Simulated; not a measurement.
Results of a calculation; reference values are marked as such.
Species: Pa V. Configuration: [Rn] 5f1. Level of theory: scalar-relativistic Kohn-Sham, TASK exchange with Perdew-Wang LDA correlation, spin-polarised, spherical densities, finite nucleus; open shells are filled with parallel spins first (spin-orbit coupling, left out, can overturn this in heavy ions); meta-GGA in the generalised Kohn-Sham scheme; Fermi nuclear charge, rms radius 5.6995 fm (a radial shooting solver on a logarithmic mesh with Libxc functionals).

Local quantities along the radius. ELF = 1/(1 + alpha^2) is the electron localisation function; alpha = (tau - tau_W)/tau_unif compares the Pauli kinetic energy density with that of the uniform gas (summed over spins). tau is taken from the large components.

```
   r/bohr * ELF (the largest magnitude, 1, reaches the edge; | marks zero)
0.0008582 |                                                      *
 0.001145 |                                                      *
 0.001539 |                                                      *
 0.002053 |                                                      *
  0.00276 |                                                      *
  0.00371 |                                                      *
 0.004949 |                                                      *
 0.006653 |                                                     *
 0.008874 |                                                  *
  0.01193 |                                       *
  0.01591 |                      *
  0.02139 |                  *
  0.02853 |                             *
  0.03836 |                                       *
  0.05117 |                                    *
  0.06879 |                    *
  0.09176 |                        *
   0.1234 |                                      *
   0.1659 |                           *
   0.2212 |                 *
   0.2974 |                                     *
   0.3967 |                                 *
   0.5333 |                *
   0.7113 |                                 *
   0.9564 |                            *
    1.276 |                    *
    1.715 |                                    *
    2.287 |                                   *
    3.075 |         *
    4.102 *
    5.514 *
```

On this mesh the ELF has minima near r = 0.021, 0.079, 0.19, 0.53, 1.3 bohr, which separate the shells, and maxima near 0.044 (0.74), 0.12 (0.70), 0.34 (0.71), 0.82 (0.64), 2.0 (0.72).

Self-consistent cycle (total energy in hartree, residual of the potential): 1: -27153.38585, 3e+01; 2: -27180.09719, 1e+01; 3: -27188.61832, 2e+00; 4: -27189.08423, 6e-01; 5: -27189.10963, 9e-02; 6: -27189.12987, 1e-02; 7: -27189.12999, 3e-03; 8: -27189.12997, 2e-03; 9: -27189.12997, 5e-04; 10: -27189.12995, 1e-04; 11: -27189.12995, 5e-05; 12: -27189.12995, 2e-05; 13: -27189.12995, 2e-06.

Timing: the run behind this took 0.41 s on one thread (processor not recorded).
